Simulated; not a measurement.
A set of 12 reactions (isomerisation), with CCSD(T)/CBS values in kJ/mol:

```
                                       reaction      ΔE
                      `CCC(=O)CC` → `C=COC(C)C`    86.1
                      `CCC(O)CC` → `CC(C)(C)CO`    -1.3
                      `N/C(O)=C\F` → `OC/N=C\F`    -7.8
                    `CO[Si]OC` → `C1OC[SiH2]O1`    56.0
                     `CCC(=O)CC` → `CC1(C)COC1`   112.1
                      `C=CC(F)Cl` → `C=C(F)CCl`    -5.1
`[CH3][SnH2][CH2][SiH3]` → `C[SiH2][SnH2][CH3]`   -32.0
         `CB1[SiH2][SiH2]1` → `[SiH3][SiH]1BC1`     9.8
              `C1=CCCC1` → `C1C[C@H]2C[C@@H]12`   123.2
            `C[C](=O)[GaH2]` → `[GaH2][CH]1CO1`   107.4
                                  `BSC` → `BCS`   108.1
  `C[SiH2]C[S][AlH2]` → `C[SiH2][CH2][AlH][SH]`  -109.0
```

Computed with an electronic-structure code on PBE0-D4/def2-TZVP structures; ΔE is electronic, products minus reactants. CCSD(T)/CBS adds triple-zeta CCSD(T) − MP2 to the extrapolated MP2 energy (def2 sets, frozen cores). Double bonds are as drawn, so ΔE can hold a change between cis and trans. Functionals use def2-TZVPP. B3LYP here is the variant with VWN-RPA as its local correlation; programs differ in this. Elements past krypton have def2 core potentials. For Ga, Sn outer-core shells are correlated without core-valence functions, which leaves a few kJ/mol of doubt a bond. Scalar relativity is left out up to krypton. One conformer a species, not always the lowest.

Question: Give the mean, mean absolute and largest difference (level minus CCSD(T)/CBS, kJ/mol) for: PBE-D4, r2SCAN-D4, PBE0-D4, B3LYP-D4, ωB97X-V, B2PLYP, r2SCAN, HF/def2-TZVPP, CCSD/def2-TZVPP, CCSD(T)/def2-TZVPP, HF/def2-QZVPP, MP2/def2-QZVPP, SCS-MP2/def2-QZVPP, HF/CBS(def2). (An estimate is asked.)

Answer: the program gave:
```
             level  mean  mean absolute  largest
            PBE-D4   0.4            5.4    -13.7
         r2SCAN-D4  -0.2            5.2    -11.7
           PBE0-D4  -2.3            6.4    -14.3
          B3LYP-D4   3.4            5.4     15.9
           ωB97X-V  -4.0            5.9    -15.4
            B2PLYP   2.6            4.5     12.1
            r2SCAN  -0.1            5.5    -11.8
     HF/def2-TZVPP   2.0           10.4     21.9
   CCSD/def2-TZVPP  -0.8            1.9     -4.8
CCSD(T)/def2-TZVPP  -0.3            1.5     -5.6
     HF/def2-QZVPP   2.1           10.6    -22.7
    MP2/def2-QZVPP  -1.4            3.5    -10.0
SCS-MP2/def2-QZVPP  -0.8            2.8     -6.3
      HF/CBS(def2)   2.1           10.6    -22.9
```

The largest T1 diagnostic in the set is 0.017, for `C[C](=O)[GaH2]` (customary mark 0.02).

CCSD(T)/CBS is a level of theory with its own doubt, and the functionals carry their triple-zeta basis error, so these figures describe this set and don't rank the functionals.

Wall-clock times of runs on species here (8 to 18 atoms): PBE-D4/def2-TZVPP single point (23 runs), 1.6 to 12 s each on 2 to 4 threads, plus one NVIDIA H100 GPU for 7 of the runs; r2SCAN-D4/def2-TZVPP single point (23 runs), 2.1 to 18 s each on 2 to 4 threads, plus one NVIDIA H100 GPU for 7 of the runs; MP2/def2-QZVPP single point (23 runs), 3.7 to 65 s each on 2 to 4 threads, plus one NVIDIA H100 GPU for 7 of the runs; PBE0-D4/def2-TZVP vibrational analysis (17 runs), 47 s to 6.2 min each on 2 to 4 threads, plus one NVIDIA H100 GPU for 3 of the runs. They ran on various AMD EPYC, Arm Neoverse and Intel Xeon processors (where recorded). Some hosts and some GPUs were shared, so the times are rough. The program was a development build.
